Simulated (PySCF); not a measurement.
SnEt2(vinyl)2, C₈H₁₆Sn.
Cartesian coordinates in Å at the PBE0-D3(BJ)/def2-SVP level; atoms count from 1:
```
atom  x, y, z in Å
Sn1   -0.1231    0.0201   -0.1181
C2    -0.1544    0.0173    2.0482
C3     0.3860   -1.2750    2.6452
H4    -1.1962    0.1940    2.3606
H5     0.4275    0.8880    2.3928
H6     0.3568   -1.2639    3.7479
H7    -0.1958   -2.1502    2.3139
H8     1.4344   -1.4549    2.3554
C9     1.9387   -0.0057   -0.7803
C10    2.6988    1.2661   -0.4283
H11    1.9347   -0.1781   -1.8686
H12    2.4150   -0.8898   -0.3249
H13    3.7466    1.2286   -0.7710
H14    2.2400    2.1555   -0.8894
H15    2.7234    1.4420    0.6597
C16   -1.1362    1.7535   -0.8749
C17   -1.8908    1.7419   -1.9784
H18   -1.0259    2.7024   -0.3334
H19   -2.0478    0.8290   -2.5650
H20   -2.3926    2.6440   -2.3511
C21   -1.1439   -1.7157   -0.8619
C22   -2.4664   -1.7740   -1.0490
H23   -0.5503   -2.6101   -1.0941
H24   -3.1254   -0.9216   -0.8447
H25   -2.9631   -2.6797   -1.4201
```

Method used: TDDFT PBE0/def2-SVPD, vertical, gas phase, core orbitals frozen in the response, def2 core potentials past Kr (PySCF). Spin–orbit coupling is left out.

Transition dipole moments from the ground state, in atomic units and in the frame of the coordinates above (overall signs are arbitrary), for the states with f of 0.002 or more among the lowest 7:

```json
{"state": "S1", "E (eV)": "5.734", "μx": "-0.151", "μy": "-0.238", "μz": "0.038"}
{"state": "S2", "E (eV)": "5.814", "μx": "-0.210", "μy": "0.056", "μz": "-0.167"}
{"state": "S3", "E (eV)": "5.890", "μx": "0.247", "μy": "0.029", "μz": "0.462"}
{"state": "S4", "E (eV)": "5.939", "μx": "-0.639", "μy": "0.093", "μz": "-0.304"}
{"state": "S5", "E (eV)": "6.320", "μx": "0.029", "μy": "0.314", "μz": "0.058"}
{"state": "S6", "E (eV)": "6.357", "μx": "-0.108", "μy": "0.280", "μz": "0.084"}
{"state": "S7", "E (eV)": "6.378", "μx": "0.280", "μy": "0.052", "μz": "-0.487"}
```

Q: What oscillator strength does each state have?

A: f = (2/3) ΔE |μ|² with ΔE in hartree (27.2114 eV).

```json
{"state": "S1", "|μ|² (au)": "0.081", "|μ| (D)": "0.72", "f": "0.011"}
{"state": "S2", "|μ|² (au)": "0.075", "|μ| (D)": "0.70", "f": "0.011"}
{"state": "S3", "|μ|² (au)": "0.275", "|μ| (D)": "1.33", "f": "0.040"}
{"state": "S4", "|μ|² (au)": "0.509", "|μ| (D)": "1.81", "f": "0.074"}
{"state": "S5", "|μ|² (au)": "0.103", "|μ| (D)": "0.81", "f": "0.016"}
{"state": "S6", "|μ|² (au)": "0.097", "|μ| (D)": "0.79", "f": "0.015"}
{"state": "S7", "|μ|² (au)": "0.318", "|μ| (D)": "1.43", "f": "0.050"}
```

Q: Which bond between heavy atoms lies closest to the direction of the S4 transition dipole?

A: C21–C22, at 20° from it; next C16–C17 at 31°.

Q: What angle do the transition dipoles of S2 and S5 make?

A: |cos θ| = |μa·μb| / (|μa| |μb|) = 0.02, so θ ≈ 89° (taken between 0 and 90°, since the signs are arbitrary).

Q: How is the summed strength of these states shared among x, y and z?

A: (2/3) Σ ΔE μα² gives 0.092 for x, 0.038 for y and 0.087 for z, 0.217 in all.

Q: What peak molar absorption coefficient would the strongest computed level give as a lone Gaussian band 0.4 eV wide at half height?

A: ε(max) = 2.175×10⁸ f / FWHM, with the width in cm⁻¹. S4: 2.175×10⁸ × 0.0741 / 3226 ≈ 5000 L mol⁻¹ cm⁻¹.

One conformer stands for the species.

Cost: the TDDFT PBE0/def2-SVPD run behind this (25 atoms in its input) took 4 min of wall time on one thread of AMD EPYC, with a peak memory of 1.5 GiB. The host was shared, so the time is rough.
